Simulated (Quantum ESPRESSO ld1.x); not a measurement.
The protactinium ion Pa3+, 88 electrons, occupied as [Rn] 6f2 (not the ground configuration). All-electron calculation, scalar-relativistic Kohn-Sham, LDA (Slater exchange, Hedin-Lundqvist correlation), spin-unpolarised, spherical densities, point nucleus. Program: ld1.x of Quantum ESPRESSO 7.5.

Unscreened Slater integrals over Kohn-Sham orbitals (hartree). Empty in this configuration: 5f.

\begin{tabular}{lr}
integral & value \\ \hline
F0(6f,6f) & 0.21522 \\
F2(6f,6f) & 0.11648 \\
F4(6f,6f) & 0.078970 \\
F6(6f,6f) & 0.059032 \\
F0(6f,6p) & 0.26857 \\
F2(6f,6p) & 0.072011 \\
G2(6f,6p) & 0.015005 \\
G4(6f,6p) & 0.012516 \\
F0(6f,6s) & 0.27357 \\
G3(6f,6s) & 0.0081701 \\
F0(6f,5d) & 0.28642 \\
F2(6f,5d) & 0.042942 \\
F4(6f,5d) & 0.019886 \\
G1(6f,5d) & 0.029803 \\
G3(6f,5d) & 0.019811 \\
G5(6f,5d) & 0.014611 \\
F0(6f,5f) & 0.27690 \\
F2(6f,5f) & 0.057342 \\
F4(6f,5f) & 0.025124 \\
F6(6f,5f) & 0.015625 \\
G0(6f,5f) & 0.015891 \\
G2(6f,5f) & 0.018772 \\
G4(6f,5f) & 0.014902 \\
G6(6f,5f) & 0.011774 \\
F0(6p,6p) & 0.52011 \\
F2(6p,6p) & 0.28637 \\
F0(6p,6s) & 0.56039 \\
G1(6p,6s) & 0.35520 \\
F0(6p,5d) & 0.62792 \\
F2(6p,5d) & 0.21965 \\
G1(6p,5d) & 0.067176 \\
G3(6p,5d) & 0.064504 \\
F0(6p,5f) & 0.57459 \\
F2(6p,5f) & 0.26914 \\
G2(6p,5f) & 0.18534 \\
G4(6p,5f) & 0.13767 \\
F0(6s,6s) & 0.61751 \\
F0(6s,5d) & 0.72206 \\
G2(6s,5d) & 0.12952 \\
F0(6s,5f) & 0.64208 \\
G3(6s,5f) & 0.21523 \\
F0(5d,5d) & 0.99997 \\
F2(5d,5d) & 0.53085 \\
F4(5d,5d) & 0.36164 \\
F0(5d,5f) & 0.79661 \\
F2(5d,5f) & 0.37679 \\
F4(5d,5f) & 0.24152 \\
G1(5d,5f) & 0.44219 \\
G3(5d,5f) & 0.27316 \\
G5(5d,5f) & 0.19485 \\
F0(5f,5f) & 0.68280 \\
F2(5f,5f) & 0.34522 \\
F4(5f,5f) & 0.22624 \\
F6(5f,5f) & 0.16623 \\
\end{tabular}

Derived for the open shells (J is the average intra-shell exchange parameter used in DFT+U). 6f: F4/F2 = 0.678, F6/F2 = 0.507, J = (286 F2 + 195 F4 + 250 F6)/6435 = 0.009863 hartree.

The calculation behind this took 0.83 s of wall time on one thread (processor not recorded).
